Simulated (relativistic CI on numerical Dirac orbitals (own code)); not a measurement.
Radial Dirac CI calculation of Fe4+.

Command:

```sh
python run_levels.py task.json out
```

Input:

```
atom Fe  Z=26  charge=4  electrons=22
nucleus A=56  rms_radius_fm=3.7377
hamiltonian dirac-coulomb  breit=on  qed=on  c_scale=1
orbitals kli  potential=per-configuration
slater_scale 1
correlation none
mixing on
grid step=0.0125 r_max=10.3
scf mixing=0.4 start=green max_iterations=30 tolerance=2e-08 node_fill=0
configurations
  [Ar] 3d4
end
```

Output:

```
SCF 1: [Ar] 3d4
 iter      energy (Ha)   residual   last orbital (Ha)
    1     -1256.569417   2.08e+00     -5.57650
    2     -1265.726227   8.68e-01     -3.67224
    3     -1267.499827   7.23e-02     -2.68249
    4     -1267.530750   5.98e-02     -2.81042
    5     -1267.540435   1.24e-02     -2.76285
    6     -1267.541346   6.11e-04     -2.74128
    7     -1267.541334   3.27e-04     -2.74110
    8     -1267.541326   1.36e-06     -2.74161
    9     -1267.541326   2.77e-06     -2.74161
   10     -1267.541326   3.25e-08     -2.74160
   11     -1267.541326   2.73e-09     -2.74160
orbital energies (Ha): 2s -32.8975  2p1/2 -28.7549  2p3/2 -28.2960  3s -6.0293  3p1/2 -4.7983  3p3/2 -4.7388  3d3/2 -2.7490  3d5/2 -2.7416
configuration averages (Ha): Dirac-Coulomb, Breit, QED
  3d4                          -1267.541326    0.468329    0.312965
levels: no., configuration, term, J, E (cm-1), weight
   1 3d4                    5D   0                0.0  1.00
   2 3d4                    5D   1              135.4  1.00
   3 3d4                    5D   2              396.6  1.00
   4 3d4                    5D   3              768.8  1.00
   5 3d4                    5D   4             1235.5  1.00
   6 3d4                    3H   4            26825.8  0.99
   7 3d4                    3H   5            27081.3  0.99
   8 3d4                    3H   6            27350.9  1.00
   9 3d4                    3P   0            28847.5  0.99
  10 3d4                    3P   1            29690.4  1.00
  11 3d4                    3F   2            30993.9  0.99
  12 3d4                    3F   3            31064.5  0.96
  13 3d4                    3P   2            31133.4  0.99
  14 3d4                    3F   4            31187.0  0.95
lowest total energy -1266.948673 Ha
end: converged
```

Against the reference input this run has: iteration limit 30, node fill of the KLI weights 0, end of the grid at 10.3 bohr. The reference run ends at -1266.949235 Ha with Breit and QED terms.

With so few configurations and no correlation, terms lie too far apart (by 10 to 50 % or more near neutrality), their order can be wrong, and levels of other configurations are missing.
